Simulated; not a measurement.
# A basis-limit estimate, worked out

An elementary step of C₂H₁₁NSi, closed shell (CH₆Si ([CH3][SiH3]) + CH₅N ([CH3][NH2]) → C₂H₉NSi (CN[SiH2]C) + H₂; bonds formed: Si1–N7, H2–H6; bonds broken: Si1–H2, H6–N7). “Start” is the structure reached by relaxing down from the saddle towards the reactants; PBE0-D4/def2-TZVP structures. The saddle:

```xyz
15
angstrom
Si -0.5921 -0.4654 0.3729
H 0.6055 0.5515 1.4969
H -1.2545 -1.1650 -0.8037
H -0.1110 -1.6282 1.1582
C -1.9473 0.6497 1.0162
H 0.9276 0.7980 0.4008
N 0.7135 0.3612 -0.6846
C 1.7809 -0.5139 -1.1596
H -2.9343 0.2622 0.7510
H -1.8453 1.6427 0.5683
H -1.8699 0.7751 2.0960
H 0.3425 0.9595 -1.4165
H 1.3872 -1.3253 -1.7765
H 2.5214 0.0466 -1.7318
H 2.2759 -0.9485 -0.2875
```

Program: an electronic-structure code. Basis: def2-TZVPP and def2-QZVPP. Cores are frozen in the correlated methods.

Energies in eV:

| quantity | saddle | start |
| --- | --- | --- |
| Hartree–Fock, triple zeta (X = 3) | -11578.07883 | -11580.56303 |
| Hartree–Fock, quadruple zeta (X = 4) | -11578.52297 | -11580.99775 |
| MP2 correlation, X = 3 | -20.47543 | -19.79652 |
| MP2 correlation, X = 4 | -21.79490 | -21.10184 |
| CCSD(T) correlation, X = 3 | -22.83836 | -22.23154 |

(1) Work out the barrier at the basis limit: extrapolate Hartree–Fock as E(X) = E∞ + A exp(−7.88 √X) and the MP2 correlation as E(X) = E∞ + B X^−2.97 (the exponents that Neese and Valeev fitted for def2-TZVPP and QZVPP), then add CCSD(T) − MP2 in triple zeta.

No T1 diagnostic of these runs exceeds 0.011.

Answers

(1) Each step is linear, so take the differences first (saddle − start): Hartree–Fock 2.48420 (X = 3) and 2.47478 (X = 4); MP2 correlation -0.67891 and -0.69306; CCSD(T) correlation -0.60682.
Two points give E∞ = E(4) + w [E(4) − E(3)], with w = 1/(exp(7.88 (2 − √3)) − 1) = 0.1377 for Hartree–Fock and w = 1/((4/3)^2.97 − 1) = 0.7407 for the correlation.
Hartree–Fock: 2.47478 + 0.1377 × (-0.00942) = 2.4735 eV.
MP2 correlation: -0.69306 + 0.7407 × (-0.01415) = -0.7035 eV.
CCSD(T) − MP2: -0.60682 − (-0.67891) = 0.0721 eV.
Sum: 2.4735 + (-0.7035) + 0.0721 = 1.8421 eV, or 42.48 kcal/mol. Plain CCSD(T) in triple zeta gives 1.8774 eV, so the larger basis shifts the result by -0.0353 eV.

Labels in which every atom is bracketed show which atoms are joined, not bond orders.

For scale, one of the runs: CCSD(T)/def2-TZVPP, 289 basis functions, launched by `dft run in.yaml --threads 8 --pin off --events-out ev --progress --plain --max-ram 19148MiB`. The run took 2.3 min on 8 CPU threads of an Intel Xeon (shared host), with 9 GiB of host memory at its peak.
